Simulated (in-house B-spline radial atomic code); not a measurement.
## Ionising neutral bohrium with different functionals

Computed with an all-electron radial atomic-structure program (B-spline basis): scalar-relativistic (spin-free X2C) Hamiltonian, Fermi nucleus of rms radius 5.97332 fm, spin-polarised at highest spin, spherical fractional occupations for the functionals, and exact exchange of hybrids averaged over the configuration. The ionisation energy is the difference of two self-consistent energies, [Rn] 5f14 6d5 7s2 → [Rn] 5f14 6d4 7s2, without Breit or QED terms; ε is the level of the shell that loses the electron (its least bound occupied spin orbital). There is no spin-orbit coupling in this Hamiltonian.

```csv
method,rung,ΔSCF (eV),-ε(6d) (eV)
PBE0,global hybrid,9.43,6.55
B3LYP,global hybrid,9.29,6.14
TPSSh,global hybrid,9.47,5.82
M06-2X,global hybrid,9.43,8.07
BHandHLYP,global hybrid,9.08,7.53
r2SCAN0,global hybrid,9.76,6.90
B97-1,global hybrid,9.31,6.21
HSE06,range-separated hybrid,9.38,6.11
wB97X,range-separated hybrid,8.93,8.54
CAM-B3LYP,range-separated hybrid,9.12,7.63
LC-wPBE,range-separated hybrid,9.08,9.00
```

(1) Among the functionals, which spreads more, the ΔSCF values or the orbital energies?

(2) How do they compare with the NIST value?

## Answers

(1) The orbital energies: ΔSCF values span about 0.84 eV and the orbital energies 3.18 eV.

(2) NIST lists 7.7 eV ± 0.5 (semi-empirical, ground level to ground level). Errors run from +1.23 to +2.06 eV. The correlated functionals all miss on the same side by more than they spread, so the cause is common to them (spin-orbit coupling, Breit-QED terms, multiplet and fine-structure energies, or a listed next ion that isn't the cheapest removal here) and closeness doesn't rank the functionals.

Time and hardware: 11 timed runs behind this needed 1.4 to 13 s of wall time each (median 2 s), on one thread (processor not recorded).
